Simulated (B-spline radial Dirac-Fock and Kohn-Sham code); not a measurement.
## Internal conversion coefficients of Og at 18.2 keV

Z = 118 (oganesson), transition energy 18.2 keV. Calculated with a B-spline atomic structure program, using a Dirac-Hartree-Slater potential of the neutral atom with a Latter tail (no hole, which puts coefficients of high multipoles low close above an edge), finite nucleus with surface currents. The K shell is not open to conversion at this energy. Subshells that would emit electrons below 1 keV are left out.

```tsv
subshell	electron energy (keV)	E4	E5	M1	M2	M5
M1	5.51	665000	5.78e+06	1950	361000	6.27e+09
M2	5.99	3.42e+08	5.38e+09	489	16800	3.80e+07
M3	9.63	1.64e+08	2.98e+09	3.20	213000	2.16e+12
M4	10.46	1.69e+09	2.65e+11	0.617	5710	1.11e+10
M5	11.04	1.89e+09	2.39e+11	0.256	72.3	5.12e+12
total		6.57e+09	9.47e+11	3480	866000	1.24e+13
```

Q: For a pure M5 transition, what fraction of decays emits a photon?

A: 1/(1 + α) = 8.07e-14 with the total α = 1.24e+13; the total includes the outer subshells that are not listed.
